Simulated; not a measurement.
O2Si, triplet, geometry from GFN2-xTB (a higher spin typed on purpose: for a closed-shell molecule this is an excited state); the program with CCSD/def2-SV(P).

This input is right and runs as meant.

Input for the program:
Input:
```yaml
crystal:
  periodic: [false, false, false]
  atoms:
    - {symbol: O, position_ang: [-1.25209476, 0.43857993, -0.24641232]}
    - {symbol: Si, position_ang: [-0.03540361, -0.36887068, 0.27017815]}
    - {symbol: O, position_ang: [1.31405109, 0.20694376, -0.22639944]}
basis:
  gaussian:
    orbitals: def2-SV_P_.json
magnetization: {spin_polarized: true, initial_magnetization: 2}
correlation: {method: ccsd}
```
The basis file holds def2-SV(P) in the JSON format of the Basis Set Exchange.

It converges to -438.78803 Eh (frozen core), with a warning that the result is in doubt: among natural orbitals full CI differs from CCSD by -0.081 eV. The T1 diagnostic is large, 0.077.

Edit:
```diff
 crystal:
-  periodic: [false, false, false]
   atoms:
```

Problem. Predict the outcome of the edited job.

Solution. periodic was left out. The program stops before any SCF cycle: `Error: YAML parse error: error: line 2 column 3: crystal: missing field 'lattice' (a structure is typed as 'lattice' and 'atoms', a molecule's as 'atoms' in Å alone, or read from a run's directory, 'checkpoint')`.

Edit:
```diff
 correlation: {method: ccsd}
+accuracy: tight
```

Problem. Predict the outcome of the edited job.

Solution. accuracy has a value that isn't offered. The program stops before any SCF cycle: `Error: YAML parse error: error: line 12 column 1: unknown variant 'tight', expected one of low, medium, high`.

Edit:
```diff
   atoms:
-    - {symbol: O, position_ang: [-1.25209476, 0.43857993, -0.24641232]}
+    - {symbol: O, position: [-1.25209476, 0.43857993, -0.24641232]}
```

Problem. What happens when this is run?

Solution. position was typed without its unit. The program stops before any SCF cycle: `Error: invalid value for 'crystal.atoms': an atom of a molecule in open space has symbol and position_ang alone`.

Edit:
```diff
 correlation: {method: ccsd}
+total_charge: 0.5
```

Problem. Predict the outcome of the edited job.

Solution. The charge isn't a whole number. The program stops before any SCF cycle: `Error: invalid value for 'total_charge': a molecule in open space takes a whole number`.
